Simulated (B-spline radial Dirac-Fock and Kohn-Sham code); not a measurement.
Electron momentum distribution of Hs¹⁰¹⁺: Compton profiles

System: the Hs¹⁰¹⁺ ion, [He] 2s2 2p3 (predicted ground configuration).

Method: the impulse approximation on Dirac-Fock orbitals of the configuration average with a finite nucleus. Computed with a radial finite-basis atomic code. pz is in atomic units of momentum; subshell profiles are per electron, for a selection of subshells; open shells are spread over both j values by their weights.

| pz | J total | J 2s1/2 | J 2p1/2 | J 2p3/2 |
| --- | --- | --- | --- | --- |
| 9.4 | 0.07874 | 0.0172 | 0.00928 | 0.0120 |
| 14 | 0.07216 | 0.0144 | 0.00916 | 0.0117 |
| 20 | 0.06152 | 0.0103 | 0.00879 | 0.0108 |
| 29 | 0.04498 | 0.00528 | 0.00768 | 0.00850 |
| 43 | 0.02582 | 0.00145 | 0.00530 | 0.00462 |
| 62 | 0.01334 | 0.000495 | 0.00267 | 0.00162 |
| 91 | 0.006428 | 0.000449 | 0.000885 | 0.000322 |
| 130 | 0.002969 | 0.000280 | 0.000244 | 5.00e-05 |

Task: What is the peak value J(0), and which subshell contributes most to it?

Result: J(0) = 0.08469. The 2s1/2 subshell gives the largest part, 47 %.

Mean momentum ⟨p⟩ by subshell (a.u.): 1s1/2 160, 2s1/2 57.8, 2p1/2 73.4, 2p3/2 51.8.
